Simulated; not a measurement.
A geometry optimisation of CHBClIn2 with B3LYP-D3(BJ)/def2-SVP

The starting geometry of this gas-phase doublet was optimised with GFN2-xTB.

```xyz
6

C    -0.0925    0.9166   -0.6272
B    -0.4065   -0.1726    0.2259
Cl    0.2123   -0.2223    1.9346
In   -1.6511   -1.2636   -1.5021
In    1.1760    2.1361    0.9066
H    -0.3816    1.1077   -1.6714
```

**Question.** Where would you expect an optimisation with B3LYP-D3(BJ)/def2-SVP to take it?

**Answer.** A bond breaks, giving a structure given below by its coordinates. Contacts that open: Cl3–In5 (2.75 → 3.44 Å).

The energy falls by 0.28 eV over 11 steps:

```csv
step,E − E(last) (eV)
1,0.276
2,0.071
3,0.024
4,0.003
5,0.001
7,0.000
8,0.000
9,0.000
10,0.000
11,0.000
```

Final geometry (Å):

```xyz
6

C    -0.0791    0.9129   -0.5765
B    -0.3635   -0.1651    0.3067
Cl    0.0447   -0.5573    2.0024
In   -1.6250   -1.2319   -1.4657
In    1.1990    2.3728    0.6136
H    -0.3195    1.1707   -1.6142
```

Frequencies at the end are all real (lowest 36 cm⁻¹). Open shells are spin-unrestricted. Atoms past krypton carry core potentials, without spin–orbit terms. Run with an electronic-structure code, 84 s on 2 threads of Arm Neoverse V1, on a shared host.
